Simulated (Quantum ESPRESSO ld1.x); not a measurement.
Results of a calculation; reference values are marked as such.
All-electron atom: Fm XXVI in [Xe] 4f14 5d7 (the NIST ground configuration). Code: ld1.x of Quantum ESPRESSO 7.5. Model: Dirac Kohn-Sham, PBEsol, spin-unpolarised, spherical densities, point nucleus; open shells are shared between the two j in proportion to 2j + 1. Some entries of the table are withheld. Estimate them.

orbital  occ.  eigenvalue (hartree)  <r^2> (bohr^2)
1s1/2       2              -5261.37       0.0002040
2s1/2       2              -1034.26        0.002965
2p1/2       2              -1000.11        0.002004
2p3/2       4              -784.999        0.003161
3s1/2       2              -285.216         0.01927
3p1/2       2                   (1)         0.01717
3p3/2       4                   (2)         0.02318
3d3/2       4              -195.837         0.01720
3d5/2       6              -186.110         0.01877
4s1/2       2              -92.8047         0.08740
4p1/2       2                   (3)         0.08625
4p3/2       4                   (4)          0.1115
4d3/2       4              -60.9334          0.1080
4d5/2       6              -58.4576          0.1156
4f5/2       6              -44.1289          0.1031
4f7/2       8              -43.4327          0.1065
5s1/2       2              -37.9262          0.3364
5p1/2       2              -34.9237          0.3528
5p3/2       4              -30.9012          0.4379
5d3/2     2.8              -26.3917          0.4846
5d5/2     4.2              -25.7106          0.5104

Answer. 
(1) 3p1/2 eigenvalue (hartree): -269.826
(2) 3p3/2 eigenvalue (hartree): -219.122
(3) 4p1/2 eigenvalue (hartree): -85.7310
(4) 4p3/2 eigenvalue (hartree): -71.8393

The calculation behind this needed 0.79 s of wall time on one thread (processor not recorded).
